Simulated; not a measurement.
Values are calculated unless marked as measured or tabulated.
Species: Lv. Configuration: [Rn] 5f14 6d10 7s2 7p4 (a chosen configuration; the ground configuration is not known). Code: a radial shooting solver on a logarithmic mesh with Libxc functionals. Model: scalar-relativistic Kohn-Sham, PBE, spin-unpolarised, spherical densities, finite nucleus; Fermi nuclear charge, rms radius 6.12 fm (estimated from 0.836 A^(1/3) + 0.57 fm).

Normalised radial functions P(r) = r R(r), r in bohr:

r	5d
0.002146	0.0007
0.002932	0.0017
0.004037	0.0037
0.00556	0.0083
0.007656	0.0182
0.01054	0.0391
0.01452	0.0814
0.02	0.1607
0.02754	0.2938
0.03792	0.4796
0.05222	0.6575
0.07135	0.6698
0.09825	0.3138
0.1353	-0.4033
0.1863	-0.9408
0.2566	-0.5345
0.3534	0.7159
0.4866	1.5746
0.6702	1.2873
0.9229	0.5441
1.271	0.1181
1.75	0.0117
2.391	0.0005
3.293	0.0000
4.535	0.0000
6.245	0.0000
8.6	0.0000

5d: eigenvalue -350.02 eV, 2 radial nodes at r = 0.114, 0.298 bohr, <r> = 0.553 bohr, 90 % of the charge inside 0.794 bohr.

The run behind this took 0.21 s on one thread (processor not recorded).
